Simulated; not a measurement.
Reactions of `C[C](C)([AlH2])S`.

Calculated with an electronic-structure code (gas phase, PBE0-D4/def2-TZVP geometries, no zero-point term in ΔE). CCSD(T)/CBS adds triple-zeta CCSD(T) − MP2 to the extrapolated MP2 energy (def2 sets, frozen cores). This one scheme is used for every species. def2 core potentials past Kr. For Sn outer-core shells are correlated without core-valence functions, which leaves a few kJ/mol of doubt a bond. One conformer a species, not always the lowest. Close contacts that the SMILES don't draw, and that count in the energies: Al···S 2.49 Å in `CSC[CH2][AlH2]`.

Question: Order these by ΔE at CCSD(T)/CBS, lowest first. (Estimate.)
A. `C[C](C)([AlH2])S` + `[SiH3][S][SnH3]` → `[AlH2][S][SnH3]` + `CC(C)([SiH3])S`
B. `C[C](C)([AlH2])S` + `[CH3][SnH3]` → `[CH3][SnH2][AlH2]` + `CC(C)S`
C. `C[C](C)([AlH2])S` + H–F → `CC(C)(F)S` + `[AlH3]`
D. `C[C](C)([AlH2])S` + `C=C(N)Cl` → `N/C(Cl)=[CH]/[AlH2]` + `CC(C)S`
E. `C[C](C)([AlH2])S` → `CCC[S][AlH2]`
F. `C[C](C)([AlH2])S` + CH₃OH → `C[O][AlH2]` + `CC(C)S`
G. `C[C](C)([AlH2])S` → `CSC[CH2][AlH2]`

Answer: F (-37.7 kcal/mol), E (-31.0 kcal/mol), A (-17.7 kcal/mol), B (-14.8 kcal/mol), D (-11.6 kcal/mol), G (-9.3 kcal/mol), C (+13.3 kcal/mol).

Largest T1 diagnostic: 0.013, for `[AlH2][S][SnH3]`.

Wall-clock times of runs on species here: PBE0-D4/def2-TZVP vibrational analysis (10 runs), 1.2 s to 2.8 min each. They ran on 2 to 4 threads of Arm Neoverse V1 or Arm Neoverse V2 (where recorded). Some shared hosts; development build.
